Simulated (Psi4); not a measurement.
H6Al2, singlet, geometry from GFN2-xTB (such geometries of metal compounds can be far from the true shape); HF/STO-3G (Psi4).

Psi4 was given this input:
```
memory 2 GB

molecule mol {
0 1
Al    1.293408    0.006944    0.062866
Al   -1.291705   -0.007451   -0.091367
H     0.027965    1.162279   -0.577201
H     1.134105    0.034148    1.608813
H     2.682285    0.000540   -0.637186
H     0.038494   -1.182064   -0.534863
H    -1.317652    0.020495    1.462536
H    -2.587338   -0.028805   -0.951583
}

set {
  basis sto-3g
  reference rhf
}

energy('scf')
print_variables()
```

It wrote (shortened):

```
   => Loading Basis Set <=

    Name: STO-3G
    Role: ORBITAL
    Keyword: BASIS

         ---------------------------------------------------------
                                   SCF
               by Justin Turney, Rob Parrish, Andy Simmonett
                          and Daniel G. A. Smith
                              RHF Reference
         ---------------------------------------------------------

  ==> Geometry <==

    Molecular point group: c1
    Full point group: C1

    Geometry (in Angstrom), charge = 0, multiplicity = 1:

       Center              X                  Y                   Z               Mass
    ------------   -----------------  -----------------  -----------------  -----------------
         AL           1.293014144054     0.007061231235     0.069457990507    26.981538530000
         AL          -1.292098855946    -0.007333768765    -0.084775009493    26.981538530000
         H            0.027571144054     1.162396231235    -0.570609009493     1.007825032230
         H            1.133711144054     0.034265231235     1.615404990507     1.007825032230
         H            2.681891144054     0.000657231235    -0.630594009493     1.007825032230
         H            0.038100144054    -1.181946768765    -0.528271009493     1.007825032230
         H           -1.318045855946     0.020612231235     1.469127990507     1.007825032230
         H           -2.587731855946    -0.028687768765    -0.944991009493     1.007825032230

  Running in c1 symmetry.

  Rotational constants: A =      1.78325  B =      0.15279  C =      0.14756 [cm^-1]
  Rotational constants: A =  53460.49003  B =   4580.45972  C =   4423.59825 [MHz]
  Nuclear repulsion =   78.026720255037517

  Charge       = 0
  Multiplicity = 1
  Electrons    = 32
  Nalpha       = 16
  Nbeta        = 16

  ==> Algorithm <==

  SCF Algorithm Type is DF.
  DIIS enabled.
  MOM disabled.
  Fractional occupation disabled.
  Guess Type is SAD.
  Energy threshold   = 1.00e-06
  Density threshold  = 1.00e-06
  Integral threshold = 1.00e-12

  ==> Primary Basis <==

  Basis Set: STO-3G
    Blend: STO-3G
    Number of shells: 16
    Number of basis functions: 24
    Number of Cartesian functions: 24
    Spherical Harmonics?: true
    Max angular momentum: 1

   => Loading Basis Set <=

    Name: (STO-3G AUX)
    Role: JKFIT
    Keyword: DF_BASIS_SCF

  ==> Integral Setup <==

  SCF_SUBTYPE=INCORE selected. In-core MEM_DF algorithm will be used.
  Using in-core AOs.

  ==> MemDFJK: Density-Fitted J/K Matrices <==

    J tasked:                   Yes
    K tasked:                   Yes
    wK tasked:                   No
    Algorithm:                 Core
    Schwarz Cutoff:           1E-12
    Mask sparsity (%):       3.1250
    Fitting Condition:        1E-10

   => Auxiliary Basis Set <=

  Basis Set: (STO-3G AUX)
    Blend: DEF2-UNIVERSAL-JKFIT
    Number of shells: 112
    Number of basis functions: 364
    Number of Cartesian functions: 430
    Spherical Harmonics?: true
    Max angular momentum: 4

  Minimum eigenvalue in the overlap matrix is 3.2259409582E-01.
  Reciprocal condition number of the overlap matrix is 1.5046199723E-01.
    Using symmetric orthogonalization.

  ==> Pre-Iterations <==

  SCF Guess: Superposition of Atomic Densities via on-the-fly atomic UHF (no occupation information).

   -------------------------
    Irrep   Nso     Nmo
   -------------------------
     A         24      24
   -------------------------
    Total      24      24
   -------------------------

  ==> Iterations <==

                           Total Energy        Delta E     RMS |[F,P]|

   @DF-RHF iter SAD:  -478.63766343443456   -4.78638e+02   0.00000e+00
   @DF-RHF iter   1:  -481.41396455309194   -2.77630e+00   8.19207e-03 DIIS/ADIIS
   @DF-RHF iter   2:  -481.44588538500375   -3.19208e-02   9.76654e-04 DIIS/ADIIS
   @DF-RHF iter   3:  -481.44611274781192   -2.27363e-04   1.12050e-04 DIIS/ADIIS
   @DF-RHF iter   4:  -481.44612170925166   -8.96144e-06   1.93355e-05 DIIS
   @DF-RHF iter   5:  -481.44612206570838   -3.56457e-07   1.76131e-06 DIIS
   @DF-RHF iter   6:  -481.44612206871079   -3.00241e-09   1.77748e-07 DIIS
  Energy and wave function converged.

  ==> Post-Iterations <==

    Orbital Energies [Eh]
    ---------------------

    Doubly Occupied:

       1A    -57.823975     2A    -57.823932     3A     -4.743834
       4A     -4.743528     5A     -2.973115     6A     -2.971950
       7A     -2.971873     8A     -2.971601     9A     -2.971434
      10A     -2.970871    11A     -0.604016    12A     -0.462423
      13A     -0.378810    14A     -0.370150    15A     -0.352292
      16A     -0.323598

    Virtual:

      17A      0.321233    18A      0.338449    19A      0.492375
      20A      0.522027    21A      0.554970    22A      0.603688
      23A      0.629487    24A      0.834124

    Final Occupation by Irrep:
              A
    DOCC [    16 ]
    NA   [    16 ]
    NB   [    16 ]

  @DF-RHF Final Energy:  -481.44612206871079

   => Energetics <=

    Nuclear Repulsion Energy =             78.0267202550375174
    One-Electron Energy =                -828.0308813308345179
    Two-Electron Energy =                 268.5580390070862222
    Total Energy =                       -481.4461220687107925

Computation Completed

Properties will be evaluated at   0.000000,   0.000000,   0.000000 [a0]

Properties computed using the SCF density matrix

 Multipole Moments:

 ------------------------------------------------------------------------------------
     Multipole            Electronic (a.u.)      Nuclear  (a.u.)        Total (a.u.)
 ------------------------------------------------------------------------------------

 L = 1.  Multiply by 2.5417464519 to convert [e a0] to [Debye]
 Dipole X            :          0.0495465           -0.0238207            0.0257258
 Dipole Y            :         -0.0147531            0.0070929           -0.0076602
 Dipole Z            :         -0.8291605            0.3986315           -0.4305290
 Magnitude           :                                                    0.4313649

 ------------------------------------------------------------------------------------

  Variable Map:
  ----------------------------------------------------------------------------
  "CURRENT ENERGY"           =>    -481.446122068711
  "CURRENT REFERENCE ENERGY" =>    -481.446122068711
  "DD SOLVATION ENERGY"      =>       0.000000000000
  "HF KINETIC ENERGY"        =>     474.317840271203
  "HF POTENTIAL ENERGY"      =>    -955.763962339914
  "HF TOTAL ENERGY"          =>    -481.446122068711
  "HF VIRIAL RATIO"          =>       2.015028491851
  "NUCLEAR REPULSION ENERGY" =>      78.026720255038
  "ONE-ELECTRON ENERGY"      =>    -828.030881330835
  "PCM POLARIZATION ENERGY"  =>       0.000000000000
  "PE ENERGY"                =>       0.000000000000
  "SCF ITERATION ENERGY"     =>    -481.446122068711
  "SCF ITERATIONS"           =>       6.000000000000
  "SCF TOTAL ENERGY"         =>    -481.446122068711
  "TWO-ELECTRON ENERGY"      =>     268.558039007086

  Array Variable Map:
  ----------------------------------------------------------------------------
  "CURRENT DIPOLE"           =>       0.025725751241 ... -0.430528980209 1 by 3
  "SCF DIPOLE"               =>       0.025725751241 ... -0.430528980209 1 by 3
  "SCF TOTAL ENERGIES"       =>    -478.637663434435 ... -481.446122068711 1 by 7
```
